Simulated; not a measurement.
C6HCoO4⁻, that is Co(CCH)(CO)4 with one electron more. Charge -1, multiplicity 2. Geometry PBE-D4/def2-SVP; atoms count from 1.

| atom | x (Å) | y (Å) | z (Å) |
| --- | --- | --- | --- |
| Co1 | -0.445 | 0.219 | -0.024 |
| C2 | 1.156 | -0.812 | 0.425 |
| C3 | 2.175 | -1.460 | 0.696 |
| H4 | 3.063 | -2.027 | 0.938 |
| C5 | -2.006 | 1.326 | -0.620 |
| O6 | -2.285 | 2.048 | -1.511 |
| C7 | -1.163 | -0.471 | 1.490 |
| O8 | -1.465 | -1.001 | 2.487 |
| C9 | -0.506 | -0.704 | -1.543 |
| O10 | -0.434 | -1.351 | -2.515 |
| C11 | 0.573 | 1.674 | 0.059 |
| O12 | 1.337 | 2.558 | 0.117 |

Question: Estimate the Mulliken populations from the PBE0/def2-TZVP orbitals of the program.

Answer: 
| atom | charge (e) | spin (α − β) | d electrons |
| --- | --- | --- | --- |
| Co1 | 0.19 | 0.62 | 7.80 |
| C2 | -0.02 | 0.04 | – |
| C3 | -0.36 | -0.02 | – |
| H4 | 0.09 | 0.01 | – |
| C5 | -0.04 | 0.31 | – |
| O6 | -0.18 | 0.09 | – |
| C7 | -0.05 | 0.02 | – |
| O8 | -0.15 | -0.01 | – |
| C9 | -0.07 | -0.02 | – |
| O10 | -0.17 | -0.01 | – |
| C11 | -0.07 | -0.02 | – |
| O12 | -0.17 | -0.01 | – |
Mulliken values depend strongly on the basis.

Question: Where does the spin sit?

Answer: Summed by element: Co 0.62, C 0.32, H 0.01, O 0.05, of 1 unpaired in all. Largest on single atoms: Co1 0.62, C5 0.31, O6 0.09.

Question: And the Mayer bond orders between heavy atoms (over 0.3)?

Answer: Co1–C2 0.70 (1.96 Å); Co1–C5 0.73 (2.00 Å); Co1–C7 0.86 (1.81 Å); Co1–C9 0.91 (1.78 Å); Co1–C11 0.91 (1.78 Å); C2–C3 2.42 (1.24 Å); C5–O6 2.17 (1.18 Å); C7–O8 2.21 (1.17 Å); C9–O10 2.19 (1.17 Å); C11–O12 2.19 (1.17 Å).
